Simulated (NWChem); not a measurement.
System: C5H4O; SMILES C#CC1=CCO1

Input file for NWChem:

```
start job
memory heap 200 mb stack 900 mb global 1100 mb
geometry units angstroms noautoz
  C     -0.062057     2.672434     0.000000
  C      0.013730     1.461804     0.000000
  C      0.109206     0.049366     0.000000
  C      1.066869    -0.902868     0.000000
  C     -0.061143    -1.890523     0.000000
  O     -0.993498    -0.778219     0.000000
  H     -0.129897     3.745173     0.000000
  H      2.151970    -0.935123     0.000000
  H     -0.192119    -2.507166    -0.904003
  H     -0.192119    -2.507166     0.904003
end
basis spherical
  * library def2-tzvp
end
dft
  xc becke88 lyp
  iterations 150
  semidirect filesize 400000000
  mulliken
end
task dft energy
```

All runs use the structure optimised with PBE0/def2-SVP.

Problem. Give the results of this calculation. (BLYP/def2-TZVP.) Quantities: energy (Ha); highest occupied level (eV); orbital gap (eV); dipole (D).

Solution. 
| Quantity | Result |
|---|---|
| energy (Ha) | -268.04 |
| highest occupied level (eV) | -5.35 |
| orbital gap (eV) | 3.66 |
| dipole (D) | 1.24 |
